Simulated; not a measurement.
All-electron atom: the palladium ion Pd+ in [Kr] 4d9. Method: scalar-relativistic Kohn-Sham, LDA (Slater exchange, VWN5 correlation), spin-unpolarised, spherical densities, finite nucleus; Fermi nuclear charge, rms radius 4.5318 fm; computed with a radial shooting solver on a logarithmic mesh with Libxc functionals.

Unscreened Slater integrals over Kohn-Sham orbitals (eV).

integral    value
F0(4d,4d)  17.000
F2(4d,4d)  8.2737
F4(4d,4d)  5.3440
F0(4d,4p)  19.583
F2(4d,4p)  9.3808
G1(4d,4p)  11.700
G3(4d,4p)  7.0952
F0(4d,4s)  20.207
G2(4d,4s)  8.4601
F0(4d,3d)  23.484
F2(4d,3d)  4.2614
F4(4d,3d)  1.8419
G0(4d,3d)  1.3243
G2(4d,3d)  1.5214
G4(4d,3d)  1.1539
F0(4p,4p)  23.574
F2(4p,4p)  12.308
F0(4p,4s)  24.649
G1(4p,4s)  16.672
F0(4p,3d)  30.653
F2(4p,3d)  7.1985
G1(4p,3d)  2.2851
G3(4p,3d)  2.2255
F0(4s,4s)  25.901
F0(4s,3d)  33.093
G2(4s,3d)  2.6937
F0(3d,3d)  69.150
F2(3d,3d)  34.337
F4(3d,3d)  21.878

Derived for the open shells (J is the average intra-shell exchange parameter used in DFT+U). 4d: Racah B = F2/49 - 5 F4/441 = 0.1083 eV, C = 35 F4/441 = 0.4241 eV, C/B = 3.92, F4/F2 = 0.646, J = (F2 + F4)/14 = 0.9727 eV.

The calculation behind this needed 0.09 s of wall time on one thread (processor not recorded).
